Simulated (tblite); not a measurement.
A geometry optimisation, step by step.

C₂H₉FN₂Si₂.
Atom-mapped SMILES: `[CH3:1][N:2]1[CH2:3][Si@@:4]([NH2:5])([F:6])[SiH2:7]1` (hydrogens: H8, H9, H10 on C1; H11, H12 on C3; H13, H14 on N5; H15, H16 on Si7)

Computed with GFN2-xTB (tblite), gas phase: L-BFGS steps from a force-field or distance-geometry start until the largest atomic force falls under 0.01 eV/Å. 5 of its 96 geometries are shown.

Step 0: E = -623.4328 eV, largest atomic force 3.066 eV/Å
```
atom  x, y, z in Å  |  force x, y, z in eV/Å
C1     -1.923   -0.979    0.501   -0.807  -0.457   0.353
N2     -0.648   -0.345    0.635    0.049   1.438  -1.372
C3      0.217   -0.687   -0.486    1.034  -2.746  -0.889
Si4     1.497    0.625   -0.215    2.122   1.649   0.485
N5      2.522    0.414    1.227   -0.411  -0.250  -1.127
F6      2.208    1.268   -1.575   -0.007  -0.719   0.731
Si7    -0.563    1.357    0.133   -0.595   1.937   1.658
H8     -2.174   -1.483    1.447   -0.178   0.101  -0.252
H9     -2.692   -0.233    0.243   -0.097  -0.513   0.230
H10    -1.884   -1.726   -0.300   -0.197   0.010   0.203
H11    -0.319   -0.615   -1.460    0.467  -0.316   0.314
H12     0.657   -1.698   -0.396   -0.702  -0.252  -0.043
H13     3.158   -0.397    1.196   -0.512   0.624   0.378
H14     2.028    0.531    2.121    0.509  -0.345  -0.743
H15    -1.339    1.686   -1.063   -0.198  -0.004   0.126
H16    -0.752    2.292    1.248   -0.474  -0.157  -0.051
```

Step 24: E = -624.9155 eV, largest atomic force 0.250 eV/Å
```
atom  x, y, z in Å  |  force x, y, z in eV/Å
C1     -2.024   -0.982    0.400   -0.038  -0.035  -0.013
N2     -0.900   -0.158    0.061   -0.034   0.027  -0.087
C3      0.286   -0.789   -0.520    0.009  -0.087   0.000
Si4     1.459    0.709   -0.196    0.160  -0.191   0.025
N5      2.570    0.495    1.109    0.022   0.022  -0.010
F6      2.482    0.896   -1.445   -0.030   0.052  -0.055
Si7    -0.650    1.544    0.180   -0.055  -0.021   0.211
H8     -1.921   -1.385    1.420   -0.056   0.020  -0.112
H9     -2.946   -0.401    0.345    0.057  -0.039   0.054
H10    -2.106   -1.828   -0.288   -0.024   0.039  -0.033
H11     0.109   -1.063   -1.573    0.045   0.033   0.157
H12     0.541   -1.715    0.007   -0.060   0.042   0.034
H13     3.286   -0.212    1.016    0.002   0.102  -0.039
H14     2.241    0.518    2.060   -0.050   0.010  -0.064
H15    -1.355    2.358   -0.827    0.024   0.003   0.000
H16    -1.080    2.020    1.508    0.029   0.022  -0.067
```

Step 48: E = -625.0377 eV, largest atomic force 0.155 eV/Å
```
atom  x, y, z in Å  |  force x, y, z in eV/Å
C1     -2.145   -0.946    0.215   -0.016  -0.089  -0.003
N2     -0.943   -0.195    0.012   -0.029   0.044   0.050
C3      0.284   -0.921   -0.325   -0.081   0.008   0.036
Si4     1.460    0.606   -0.158    0.039   0.030   0.036
N5      2.670    0.608    1.063    0.090  -0.014  -0.002
F6      2.327    0.870   -1.504    0.021  -0.072  -0.003
Si7    -0.619    1.483    0.242   -0.005   0.089   0.061
H8     -2.067   -1.593    1.100    0.007   0.010  -0.015
H9     -2.985   -0.266    0.364    0.119  -0.062  -0.061
H10    -2.352   -1.591   -0.647   -0.050   0.042  -0.014
H11     0.196   -1.385   -1.316    0.026   0.037   0.056
H12     0.466   -1.734    0.391   -0.027   0.051  -0.022
H13     3.613    0.293    0.884   -0.147   0.032  -0.036
H14     2.407    0.444    2.020    0.039  -0.008  -0.042
H15    -1.382    2.344   -0.676    0.022  -0.042  -0.033
H16    -0.937    1.992    1.592   -0.008  -0.057  -0.006
```

Step 71: E = -625.0631 eV, largest atomic force 0.057 eV/Å
```
atom  x, y, z in Å  |  force x, y, z in eV/Å
C1     -2.175   -0.943    0.134   -0.028  -0.010   0.015
N2     -0.956   -0.197    0.118    0.036  -0.014  -0.041
C3      0.273   -0.929   -0.188   -0.022  -0.011   0.009
Si4     1.450    0.595   -0.095    0.011   0.025   0.009
N5      2.747    0.664    1.030    0.009  -0.009  -0.010
F6      2.242    0.737   -1.507    0.014   0.024   0.014
Si7    -0.632    1.488    0.291   -0.031  -0.019  -0.005
H8     -2.149   -1.720    0.906   -0.009  -0.042   0.037
H9     -3.009   -0.276    0.343   -0.004   0.023   0.009
H10    -2.357   -1.435   -0.829    0.011   0.008  -0.026
H11     0.203   -1.411   -1.170   -0.004  -0.004   0.015
H12     0.441   -1.725    0.547   -0.010   0.015  -0.010
H13     3.679    0.425    0.731   -0.004  -0.012   0.000
H14     2.599    0.423    1.994    0.011   0.015  -0.015
H15    -1.367    2.321   -0.675    0.029   0.009  -0.015
H16    -0.996    1.990    1.627   -0.008   0.003   0.015
```

Step 95: E = -625.0666 eV, largest atomic force 0.008 eV/Å
```
atom  x, y, z in Å  |  force x, y, z in eV/Å
C1     -2.182   -0.948    0.131    0.001   0.003   0.001
N2     -0.960   -0.203    0.126    0.000   0.004  -0.003
C3      0.273   -0.929   -0.174   -0.003   0.005   0.005
Si4     1.446    0.602   -0.069   -0.006  -0.001  -0.003
N5      2.775    0.661    1.018   -0.005  -0.001  -0.002
F6      2.217    0.775   -1.490    0.000  -0.002   0.001
Si7    -0.644    1.484    0.297    0.000   0.001   0.002
H8     -2.156   -1.742    0.888    0.004  -0.007   0.000
H9     -3.012   -0.282    0.356    0.001   0.002   0.002
H10    -2.365   -1.418   -0.843   -0.004  -0.002  -0.002
H11     0.212   -1.414   -1.155    0.002   0.004  -0.001
H12     0.435   -1.724    0.564    0.006  -0.005   0.002
H13     3.685    0.372    0.698    0.004  -0.002   0.004
H14     2.650    0.459    1.994    0.000  -0.001  -0.002
H15    -1.318    2.330   -0.703    0.000  -0.001  -0.004
H16    -1.062    1.984    1.618    0.000   0.001   0.000
```

Problem. Summarise the path.

Solution. The energy falls by 37.68 kcal/mol from step 0 to step 95; nine tenths of that is first reached at step 22. It falls at every step. The largest force goes from 3.066 to 0.008 eV/Å. Among the bonds Si4–Si7 changes most, from 2.213 to 2.298 Å; the atoms move by 0.648 Å rms after alignment.

Problem. Follow the three bonds and two angles with the largest change from start to end.

Solution. 
```tsv
step	E above end (kcal/mol)	largest force (eV/Å)	Si4–Si7 (Å)	C3–Si4 (Å)	Si4–N5 (Å)	C3–N2–Si7 (°)	N5–Si4–F6 (°)
0	37.68	3.066	2.213	1.853	1.782	88.8	117.5
4	19.69	0.862	2.244	1.939	1.710	100.0	117.2
8	12.53	0.746	2.299	1.918	1.748	105.6	109.3
12	8.35	0.698	2.310	1.931	1.712	107.0	105.0
17	4.62	0.358	2.317	1.928	1.731	109.4	98.7
21	3.84	0.212	2.321	1.927	1.724	109.4	100.5
25	3.35	0.260	2.299	1.932	1.726	109.9	101.2
29	2.75	0.237	2.303	1.918	1.719	110.3	102.8
33	2.36	0.181	2.287	1.929	1.721	109.2	103.1
37	2.05	0.199	2.299	1.930	1.723	109.9	103.1
41	1.51	0.274	2.289	1.926	1.720	109.9	103.7
45	0.94	0.306	2.297	1.940	1.722	110.8	103.1
50	0.51	0.239	2.288	1.936	1.716	110.6	101.8
54	0.36	0.150	2.294	1.933	1.715	110.6	101.1
58	0.26	0.064	2.294	1.931	1.716	110.6	100.9
62	0.20	0.054	2.300	1.933	1.720	110.7	100.8
66	0.15	0.063	2.299	1.931	1.719	110.9	101.1
70	0.09	0.072	2.298	1.928	1.718	110.7	101.2
74	0.06	0.033	2.299	1.930	1.717	110.6	101.4
78	0.04	0.028	2.299	1.929	1.717	110.6	100.7
83	0.01	0.018	2.297	1.932	1.717	110.5	100.5
87	0.01	0.022	2.298	1.931	1.718	110.4	100.5
91	0.00	0.019	2.297	1.932	1.718	110.5	100.5
95	0.00	0.008	2.298	1.932	1.718	110.6	100.5
```

What follows is the cost of the whole relaxation. On Arm Neoverse N1, one thread, no GPU, on a shared host, this took 1.2 s.
